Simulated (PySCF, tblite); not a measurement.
Isomers of C2H12GeOSi2. Computed values, GFN2-xTB/tblite, gas phase, harmonic and unscaled. This tight-binding method is rough: wavenumbers can miss measured ones by several per cent, in bad cases by 10 to 20. Modes of hydrogen on germanium and silicon can be 10 to 20 % off. One conformer each.

Electronic energies: PBE0-D3(BJ)/def2-SVP at its own geometries (PySCF, gas phase).

```csv
SMILES,"electronic energy, lowest = 0 (kJ/mol)"
CCO[SiH2][SiH2][GeH3],98.4
CC[O][GeH2][SiH2][SiH3],148.8
C[Si@@H]([GeH3])C[SiH2]O,0.0
C[C@@H]([SiH3])[SiH2][O][GeH3],36.3
```

Problem. How do GFN2-xTB zero-point energies change the relative energies?

Solution. 
```
                        SMILES  ZPE (kJ/mol)  of it from modes above 1550 cm⁻¹  electronic (kJ/mol)  with ZPE, lowest = 0 (kJ/mol)  lowest mode (cm⁻¹)  rings
      C[Si@@H]([GeH3])C[SiH2]O         325.2                             187.0                  0.0                            0.0                  27      0
C[C@@H]([SiH3])[SiH2][O][GeH3]         316.9                             173.3                 36.3                           28.0                  57      0
         CCO[SiH2][SiH2][GeH3]         325.5                             176.4                 98.4                           98.7                  28      0
       CC[O][GeH2][SiH2][SiH3]         319.9                             175.5                148.8                          143.5                  20      0
```

The zero-point energies span 8.6 kJ/mol, from `C[C@@H]([SiH3])[SiH2][O][GeH3]` to `CCO[SiH2][SiH2][GeH3]`. The order is unchanged.

Problem. And how do the electronic energies of GFN2-xTB itself compare?

Solution. `C[Si@@H]([GeH3])C[SiH2]O` 78.9; `C[C@@H]([SiH3])[SiH2][O][GeH3]` 0.0; `CCO[SiH2][SiH2][GeH3]` 60.0; `CC[O][GeH2][SiH2][SiH3]` 139.0 kJ/mol, lowest = 0. Against the energies above, taken from the same isomer `C[Si@@H]([GeH3])C[SiH2]O`, the largest difference is 117.3 kJ/mol. The two levels were optimised apart and needn't hold the same conformer.

Problem. What do entropy and thermal enthalpy add at 298.15 K and 1 bar (rigid rotor, harmonic oscillator, one conformer each)?

Solution. 
| SMILES | point group | symmetry number | S (J/(mol K)) | H − H(0) (kJ/mol) | ZPE + H − H(0) − TS (kJ/mol) |
| --- | --- | --- | --- | --- | --- |
| C[Si@@H]([GeH3])C[SiH2]O | C1 | 1 | 469.9 | 35.14 | 220.2 |
| C[C@@H]([SiH3])[SiH2][O][GeH3] | C1 | 1 | 446.7 | 33.10 | 216.8 |
| CCO[SiH2][SiH2][GeH3] | C1 | 1 | 459.3 | 33.76 | 222.3 |

Not tabulated: `CC[O][GeH2][SiH2][SiH3]` (lowest mode only 20 cm⁻¹).

Wall time of the runs with 18 atoms in the input: PBE0-D3(BJ)/def2-SVP geometry optimisation in PySCF (4 runs), 2.4 to 10 min each. They ran on one thread of Arm Neoverse V1 or Arm Neoverse V2. The hosts were shared with other jobs.
